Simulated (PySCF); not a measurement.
Isomers of C6H9NS2.

All values: PBE0/pcSseg-1 (PySCF) at GFN2-xTB geometries, gas phase, one conformer each.

(1) Rank by dipole moment, lowest first.
A. `[CH3:1][C@@H:2]1[S:3][CH2:4][CH2:5][C@@H:6]([C:7]#[N:8])[S:9]1` with C1–C2–S3–C4 175°, C2–S3–C4–C5 64°, S3–C4–C5–C6 -70°, C4–C5–C6–C7 -55°
B. `[CH3:1][C:2]([CH3:3])([CH3:4])[S:5][C:6](=[S:7])[C:8]#[N:9]` with C2–S5–C6–S7 180°
C. `[CH3:1][NH:2][c:3]1[cH:4][cH:5][s:6][c:7]1[S:8][CH3:9]` with C1–N2–C3–C4 28°, S6–C7–S8–C9 80°
D. `[N:1]#[C:2][CH2:3][CH:4]1[S:5][CH2:6][CH2:7][CH2:8][S:9]1` with C2–C3–C4–S5 167°, C3–C4–S5–C6 -174°, C4–S5–C6–C7 -62°, S5–C6–C7–C8 69°, C6–C7–C8–S9 -69°

(2) Rank by LUMO energy, lowest first.
A. `[CH3:1][NH:2][c:3]1[cH:4][cH:5][s:6][c:7]1[S:8][CH3:9]` with C1–N2–C3–C4 28°, S6–C7–S8–C9 80°
B. `[N:1]#[C:2][CH2:3][CH:4]1[S:5][CH2:6][CH2:7][CH2:8][S:9]1` with C2–C3–C4–S5 167°, C3–C4–S5–C6 -174°, C4–S5–C6–C7 -62°, S5–C6–C7–C8 69°, C6–C7–C8–S9 -69°
C. `[CH3:1][C:2]([CH3:3])([CH3:4])[S:5][C:6](=[S:7])[C:8]#[N:9]` with C2–S5–C6–S7 180°
D. `[CH3:1][C@@H:2]1[S:3][CH2:4][CH2:5][C@@H:6]([C:7]#[N:8])[S:9]1` with C1–C2–S3–C4 175°, C2–S3–C4–C5 64°, S3–C4–C5–C6 -70°, C4–C5–C6–C7 -55°

(3) Rank by the lowest Hirshfeld charge on any atom, lowest value first.
A. `[CH3:1][C@@H:2]1[S:3][CH2:4][CH2:5][C@@H:6]([C:7]#[N:8])[S:9]1` with C1–C2–S3–C4 175°, C2–S3–C4–C5 64°, S3–C4–C5–C6 -70°, C4–C5–C6–C7 -55°
B. `[CH3:1][NH:2][c:3]1[cH:4][cH:5][s:6][c:7]1[S:8][CH3:9]` with C1–N2–C3–C4 28°, S6–C7–S8–C9 80°
C. `[CH3:1][C:2]([CH3:3])([CH3:4])[S:5][C:6](=[S:7])[C:8]#[N:9]` with C2–S5–C6–S7 180°
D. `[CH3:1][S:2][c:3]1[cH:4][s:5][c:6]([CH2:7][NH2:8])[cH:9]1` with C1–S2–C3–C4 -1°, S5–C6–C7–N8 -84°, C6–C7–N8–H 61° and -57°

Answers

(1) C (2.08 D), A (2.37 D), B (4.57 D), D (4.72 D).

(2) C (-3.33 eV), A (-0.51 eV), D (-0.35 eV), B (-0.18 eV).

(3) D (-0.243 e), A (-0.216 e), C (-0.170 e), B (-0.132 e).

All values together:

```json
{"SMILES": "N#CCC1SCCCS1", "μ (D)": "4.72", "HOMO (eV)": "-6.57", "LUMO (eV)": "-0.18", "lowest IAO charge (e)": "-0.337 (C)", "highest IAO charge (e)": "+0.191 (H)", "lowest Hirshfeld charge (e)": "-0.223 (N)", "highest Hirshfeld charge (e)": "+0.081 (C)"}
{"SMILES": "C[C@@H]1SCC[C@@H](C#N)S1", "μ (D)": "2.37", "HOMO (eV)": "-6.61", "LUMO (eV)": "-0.35", "lowest IAO charge (e)": "-0.423 (C)", "highest IAO charge (e)": "+0.196 (H)", "lowest Hirshfeld charge (e)": "-0.216 (N)", "highest Hirshfeld charge (e)": "+0.077 (C)"}
{"SMILES": "CSc1csc(CN)c1", "μ (D)": "1.93", "HOMO (eV)": "-6.00", "LUMO (eV)": "-0.46", "lowest IAO charge (e)": "-0.566 (N)", "highest IAO charge (e)": "+0.307 (S)", "lowest Hirshfeld charge (e)": "-0.243 (N)", "highest Hirshfeld charge (e)": "+0.107 (H)"}
{"SMILES": "CNc1ccsc1SC", "μ (D)": "2.08", "HOMO (eV)": "-5.65", "LUMO (eV)": "-0.51", "lowest IAO charge (e)": "-0.504 (C)", "highest IAO charge (e)": "+0.324 (S)", "lowest Hirshfeld charge (e)": "-0.132 (N)", "highest Hirshfeld charge (e)": "+0.102 (H)"}
{"SMILES": "CC(C)(C)SC(=S)C#N", "μ (D)": "4.57", "HOMO (eV)": "-7.13", "LUMO (eV)": "-3.33", "lowest IAO charge (e)": "-0.424 (C)", "highest IAO charge (e)": "+0.250 (S)", "lowest Hirshfeld charge (e)": "-0.170 (N)", "highest Hirshfeld charge (e)": "+0.113 (S)"}
```

Conformers: `[N:1]#[C:2][CH2:3][CH:4]1[S:5][CH2:6][CH2:7][CH2:8][S:9]1` with C2–C3–C4–S5 167°, C3–C4–S5–C6 -174°, C4–S5–C6–C7 -62°, S5–C6–C7–C8 69°, C6–C7–C8–S9 -69°; `[CH3:1][C@@H:2]1[S:3][CH2:4][CH2:5][C@@H:6]([C:7]#[N:8])[S:9]1` with C1–C2–S3–C4 175°, C2–S3–C4–C5 64°, S3–C4–C5–C6 -70°, C4–C5–C6–C7 -55°; `[CH3:1][S:2][c:3]1[cH:4][s:5][c:6]([CH2:7][NH2:8])[cH:9]1` with C1–S2–C3–C4 -1°, S5–C6–C7–N8 -84°, C6–C7–N8–H 61° and -57°; `[CH3:1][NH:2][c:3]1[cH:4][cH:5][s:6][c:7]1[S:8][CH3:9]` with C1–N2–C3–C4 28°, S6–C7–S8–C9 80°; `[CH3:1][C:2]([CH3:3])([CH3:4])[S:5][C:6](=[S:7])[C:8]#[N:9]` with C2–S5–C6–S7 180°.

Time and hardware: 5 timed runs behind this (PBE0/pcSseg-1 NMR shielding; inputs of 18 atoms) took 39 s to 1.7 min of wall time each (median 48 s), on one thread of various Arm Neoverse and Intel Xeon processors (where recorded). Some hosts were shared with other jobs.
